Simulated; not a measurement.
Values are calculated unless marked as measured or tabulated.
The hafnium ion Hf48+, 24 electrons, occupied as [Ne] 3s1 3p6 3d7 (not the ground configuration).

Code: a radial shooting solver on a logarithmic mesh with Libxc functionals. Model: scalar-relativistic Kohn-Sham, PBE, spin-polarised, spherical densities, finite nucleus; open shells are filled with parallel spins first (spin-orbit coupling, left out, can overturn this in heavy ions); Fermi nuclear charge, rms radius 5.347 fm.

Energy parts (eV):
part                      energy
total                 -357790.95
kinetic                395799.87
electron-nucleus      -805754.94
Hartree                 57745.84
exchange-correlation    -5581.73

Orbitals (lengths in bohr, moments of r in powers of bohr; <r^-3> diverges for s and p1/2; r(max) is where P^2 peaks; r(90%) holds 90 % of the orbital's charge):
| orbital | occ. | eigenvalue (eV) | <r^-3> | r(90%) | r(max) |
|---|---|---|---|---|---|
| 1s up | 1 | -68097.05 | - | 0.0345 | 0.01190 |
| 1s down | 1 | -68093.31 | - | 0.0345 | 0.01190 |
| 2s up | 1 | -13919.66 | - | 0.124 | 0.06793 |
| 2s down | 1 | -13903.92 | - | 0.124 | 0.06791 |
| 2p up | 3 | -12571.64 | 17940 | 0.116 | 0.05552 |
| 2p down | 3 | -12558.71 | 17970 | 0.116 | 0.05549 |
| 3s up | 1 | -5052.579 | - | 0.292 | 0.1877 |
| 3s down | 0 | -5030.668 | - | 0.293 | 0.1879 |
| 3p up | 3 | -4648.056 | 4382 | 0.295 | 0.1843 |
| 3p down | 3 | -4626.267 | 4361 | 0.295 | 0.1844 |
| 3d up | 5 | -4213.825 | 579.6 | 0.272 | 0.1483 |
| 3d down | 2 | -4189.469 | 578.7 | 0.273 | 0.1484 |
| 4s up | 0 | -2557.019 | - | 0.547 | 0.3875 |
| 4s down | 0 | -2549.613 | - | 0.548 | 0.3883 |
| 4p up | 0 | -2397.853 | 1592 | 0.560 | 0.3940 |
| 4p down | 0 | -2390.647 | 1584 | 0.561 | 0.3949 |
| 4d up | 0 | -2224.833 | 210.8 | 0.555 | 0.3797 |
| 4d down | 0 | -2217.229 | 210.0 | 0.557 | 0.3808 |
| 4f up | 0 | -2080.718 | 56.42 | 0.505 | 0.3047 |
| 4f down | 0 | -2070.092 | 55.49 | 0.507 | 0.3067 |

The highest occupied level is 3d down at -4189.5 eV. The configuration is held as typed, so some empty levels lie below it. The electron density at the nucleus is 1.26e+06 e/bohr^3 (large components only). Spin moment in Bohr magnetons: 4. The spin density at the nucleus is 17550 e/bohr^3 (1s 51, 2s -95, 3s 17594). The density falls to 0.001 e/bohr^3 at r = 0.64 bohr. Summed over all electrons, <r^2> = 0.6280 bohr^2, which gives a Langevin (diamagnetic) susceptibility term of -0.497 x 10^-6 cm^3/mol.

The run behind this took 0.15 s of wall time on one thread (processor not recorded).
